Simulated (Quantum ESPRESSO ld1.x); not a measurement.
Values are calculated unless marked as measured or tabulated.
Cf54+, 44 electrons, occupied as [Kr] 4d8 (the NIST ground configuration). Level of theory: scalar-relativistic Kohn-Sham, revPBE, spin-unpolarised, spherical densities, point nucleus (ld1.x of Quantum ESPRESSO 7.5).

Normalised radial functions P(r) = r R(r), r in bohr:

```
   r/bohr * 4d (the largest magnitude, 2.11, reaches the edge; | marks zero)
 0.000582                             *
0.0008545                             *
 0.001245                             *
 0.001827                             *
 0.002683                             *
 0.003907                             *
 0.005736                             *
 0.008422                             *
  0.01227                             |*
  0.01801                             | *
  0.02644                             |   *
   0.0385                             |        *
  0.05653                             |              *
    0.083                             |                 *
   0.1209                             |         *
   0.1775                  *          |
   0.2605  *                          |
   0.3795         *                   |
   0.5571                        *    |
   0.8179                             *
    1.191                             *
```

4d: eigenvalue -3343.4 eV, 1 radial node at r = 0.147 bohr, <r> = 0.287 bohr, 90 % of the charge inside 0.418 bohr.

Run time: the calculation behind this took 0.86 s (wall time) on one thread of Intel Xeon at 2.6 GHz. The host was shared with other jobs, which can slow a run.
